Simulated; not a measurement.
A nudged elastic band was laid between two geometries of BH5N2 + ClH (10 atoms, charge 0, multiplicity 1).

Level of theory: RKS BLYP-D4/def2-SVPD.

| Item | Value |
| --- | --- |
| movable images | 5 |
| climbing image | yes |
| spring | 5.0 eV/Å² |
| optimiser | quadratic models (default) |
| start path | through a guess of the saddle point |
| force threshold | 0.05 eV/Å |
| iteration limit | 60 |
| end points | relaxed |

First end point:

```xyz
10
Properties=species:S:1:pos:R:3
B -0.027 -0.149 -0.254
H -0.054 -0.241 0.960
N 1.241 -0.080 -0.888
H 2.113 -0.099 -0.367
H 1.375 -0.004 -1.894
N -1.265 -0.116 -0.946
H -2.159 -0.160 -0.467
H -1.355 -0.043 -1.958
Cl -0.149 2.454 2.341
H -0.106 1.340 1.644
```

Last end point:

```xyz
10
Properties=species:S:1:pos:R:3
B -0.039 0.746 -0.675
H -0.050 -0.493 2.491
N 1.232 0.168 -0.910
H 1.366 -0.753 -1.320
H 2.097 0.646 -0.674
N -1.277 0.130 -0.980
H -1.359 -0.794 -1.397
H -2.168 0.582 -0.795
Cl -0.085 2.409 0.072
H -0.102 0.259 2.358
```

Problem. What changes between the two ends?

Solution. Bonds broken: B1–H2, Cl9–H10. Bonds formed: B1–Cl9, H2–H10. BH5N2 + ClH becomes BClH4N2 + H2.

Problem. What energy profile does the band end with?

Solution. It converged. The highest image is number 3 of 0 to 6, 1.39 eV above the first end and 1.88 eV above the last; the last end lies 0.49 eV below the first. The profile has 2 maxima (images 3, 5) with wells between them (image 4): this band takes more than one step, which may be the mechanism or a detour left from its start path. A structure lower than the first end lies on the path between it and the top, so the climb from that side starts below the end, which may itself be a saddle point or a shallow side well. Neighbouring images differ by up to 1.9 eV, so the band resolves the path poorly. A vibrational analysis at the climbing image gives one clearly imaginary mode, 712i cm⁻¹: a first-order saddle point. The orbitals stay closed-shell, which can raise the energy where a bond breaks towards radicals; this wasn't checked here.

| image | path coordinate (Å) | energy (eV) | B1–H2 (Å) | Cl9–H10 (Å) | B1–Cl9 (Å) |
| --- | --- | --- | --- | --- | --- |
| 0 | 0.00 | 0.00 | 1.22 | 1.32 | 3.68 |
| 1 | 3.55 | -0.02 | 1.21 | 1.34 | 4.31 |
| 2 | 7.09 | 0.00 | 1.22 | 1.31 | 3.79 |
| 3 | 10.64 | 1.39 | 1.44 | 1.78 | 2.36 |
| 4 | 13.44 | -0.49 | 3.78 | 3.20 | 1.82 |
| 5 | 16.24 | 0.01 | 4.05 | 3.04 | 1.84 |
| 6 | 19.04 | -0.49 | 3.40 | 3.14 | 1.82 |

Problem. What is the geometry of the highest image?

Solution. 
```xyz
10
Properties=species:S:1:pos:R:3
B -0.033 0.230 -0.116
H 0.131 -0.170 1.253
N 1.245 0.020 -0.694
H 1.376 0.169 -1.693
H 2.109 0.102 -0.164
N -1.289 -0.104 -0.680
H -2.156 0.359 -0.424
H -1.378 -0.818 -1.399
Cl -0.391 2.385 0.785
H 0.000 0.728 1.303
```

The run took 3.8 min on 4 threads of Arm Neoverse V2 (shared host), peak memory 0.17 GiB.
